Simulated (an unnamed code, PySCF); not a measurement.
C₂H₁₀FNSi₂, SMILES CC[SiH2][Si@@H](N)F. Atoms are numbered in the order given.

```xyz
16

C     -2.2434    -0.0649    -2.6030
C     -1.5782    -0.4757    -1.2931
Si    -0.3201     0.7693    -0.6234
Si     0.7075    -0.1027     1.2868
N      1.5413    -1.5267     0.8126
F      1.6829     1.0506     1.9252
H     -2.7929     0.8839    -2.4978
H     -2.9626    -0.8244    -2.9490
H     -1.5023     0.0761    -3.4057
H     -2.3359    -0.6407    -0.5073
H     -1.0507    -1.4392    -1.4024
H      0.7448     1.0160    -1.6528
H     -0.9769     2.0837    -0.3332
H     -0.2217    -0.4924     2.3865
H      2.1368    -1.5280    -0.0080
H      1.8600    -2.2039     1.4971
```

Geometry: PBE0-D3(BJ)/def2-SVP. The structure was generated by enumeration; whether it is a known compound was not checked. The values are those of a single conformer.

Two levels are set side by side: PBE-D3(BJ)/def2-SVP (unnamed code) and PBE0-D3(BJ)/def2-SVP (unnamed code). Each level has its own optimised geometry; the coordinates shown are those of the second. Frequencies come from the Hessian of PySCF at each geometry. Differences are taken from unrounded values.

```json
[
 {"quantity": "mean bond length (Å)", "PBE0-D3(BJ)": "1.410"},
 {"quantity": "bond C1–C2 (Å)", "PBE0-D3(BJ)": "1.526"},
 {"quantity": "bond C2–Si3 (Å)", "PBE0-D3(BJ)": "1.892"},
 {"quantity": "bond Si3–Si4 (Å)", "PBE0-D3(BJ)": "2.338"},
 {"quantity": "bond Si4–N5 (Å)", "PBE0-D3(BJ)": "1.717"},
 {"quantity": "bond Si4–F6 (Å)", "PBE0-D3(BJ)": "1.640"},
 {"quantity": "bond C1–H7 (Å)", "PBE0-D3(BJ)": "1.101"},
 {"quantity": "bond C1–H8 (Å)", "PBE0-D3(BJ)": "1.102"},
 {"quantity": "bond C1–H9 (Å)", "PBE0-D3(BJ)": "1.101"},
 {"quantity": "bond C2–H10 (Å)", "PBE0-D3(BJ)": "1.104"},
 {"quantity": "bond C2–H11 (Å)", "PBE0-D3(BJ)": "1.104"},
 {"quantity": "bond Si3–H12 (Å)", "PBE0-D3(BJ)": "1.501"},
 {"quantity": "bond Si3–H13 (Å)", "PBE0-D3(BJ)": "1.498"},
 {"quantity": "bond Si4–H14 (Å)", "PBE0-D3(BJ)": "1.491"},
 {"quantity": "bond N5–H15 (Å)", "PBE0-D3(BJ)": "1.014"},
 {"quantity": "bond N5–H16 (Å)", "PBE0-D3(BJ)": "1.014"},
 {"quantity": "highest harmonic wavenumber (cm⁻¹)", "PBE0-D3(BJ)": "3708"},
 {"quantity": "mean harmonic wavenumber (cm⁻¹)", "PBE0-D3(BJ)": "1267"},
 {"quantity": "zero-point energy (kcal/mol)", "PBE0-D3(BJ)": "76.08"}
]
```

Task: What does PBE-D3(BJ) give, and how far is it from PBE0-D3(BJ)? (Estimate from the structure and the level; the computed values follow.)

Result: 
```json
[
 {"quantity": "mean bond length (Å)", "PBE-D3(BJ)": "1.420", "PBE-D3(BJ) minus PBE0-D3(BJ)": "0.010"},
 {"quantity": "bond C1–C2 (Å)", "PBE-D3(BJ)": "1.534", "PBE-D3(BJ) minus PBE0-D3(BJ)": "0.008"},
 {"quantity": "bond C2–Si3 (Å)", "PBE-D3(BJ)": "1.905", "PBE-D3(BJ) minus PBE0-D3(BJ)": "0.012"},
 {"quantity": "bond Si3–Si4 (Å)", "PBE-D3(BJ)": "2.346", "PBE-D3(BJ) minus PBE0-D3(BJ)": "0.008"},
 {"quantity": "bond Si4–N5 (Å)", "PBE-D3(BJ)": "1.732", "PBE-D3(BJ) minus PBE0-D3(BJ)": "0.015"},
 {"quantity": "bond Si4–F6 (Å)", "PBE-D3(BJ)": "1.656", "PBE-D3(BJ) minus PBE0-D3(BJ)": "0.016"},
 {"quantity": "bond C1–H7 (Å)", "PBE-D3(BJ)": "1.110", "PBE-D3(BJ) minus PBE0-D3(BJ)": "0.008"},
 {"quantity": "bond C1–H8 (Å)", "PBE-D3(BJ)": "1.110", "PBE-D3(BJ) minus PBE0-D3(BJ)": "0.008"},
 {"quantity": "bond C1–H9 (Å)", "PBE-D3(BJ)": "1.110", "PBE-D3(BJ) minus PBE0-D3(BJ)": "0.008"},
 {"quantity": "bond C2–H10 (Å)", "PBE-D3(BJ)": "1.112", "PBE-D3(BJ) minus PBE0-D3(BJ)": "0.008"},
 {"quantity": "bond C2–H11 (Å)", "PBE-D3(BJ)": "1.112", "PBE-D3(BJ) minus PBE0-D3(BJ)": "0.008"},
 {"quantity": "bond Si3–H12 (Å)", "PBE-D3(BJ)": "1.512", "PBE-D3(BJ) minus PBE0-D3(BJ)": "0.010"},
 {"quantity": "bond Si3–H13 (Å)", "PBE-D3(BJ)": "1.508", "PBE-D3(BJ) minus PBE0-D3(BJ)": "0.010"},
 {"quantity": "bond Si4–H14 (Å)", "PBE-D3(BJ)": "1.503", "PBE-D3(BJ) minus PBE0-D3(BJ)": "0.012"},
 {"quantity": "bond N5–H15 (Å)", "PBE-D3(BJ)": "1.023", "PBE-D3(BJ) minus PBE0-D3(BJ)": "0.009"},
 {"quantity": "bond N5–H16 (Å)", "PBE-D3(BJ)": "1.023", "PBE-D3(BJ) minus PBE0-D3(BJ)": "0.009"},
 {"quantity": "highest harmonic wavenumber (cm⁻¹)", "PBE-D3(BJ)": "3582", "PBE-D3(BJ) minus PBE0-D3(BJ)": "-126"},
 {"quantity": "mean harmonic wavenumber (cm⁻¹)", "PBE-D3(BJ)": "1227", "PBE-D3(BJ) minus PBE0-D3(BJ)": "-40"},
 {"quantity": "zero-point energy (kcal/mol)", "PBE-D3(BJ)": "73.65", "PBE-D3(BJ) minus PBE0-D3(BJ)": "-2.42"}
]
```

Exact exchange shortens and stiffens bonds; PBE has none. Differences between two approximate levels are no errors against the true value.
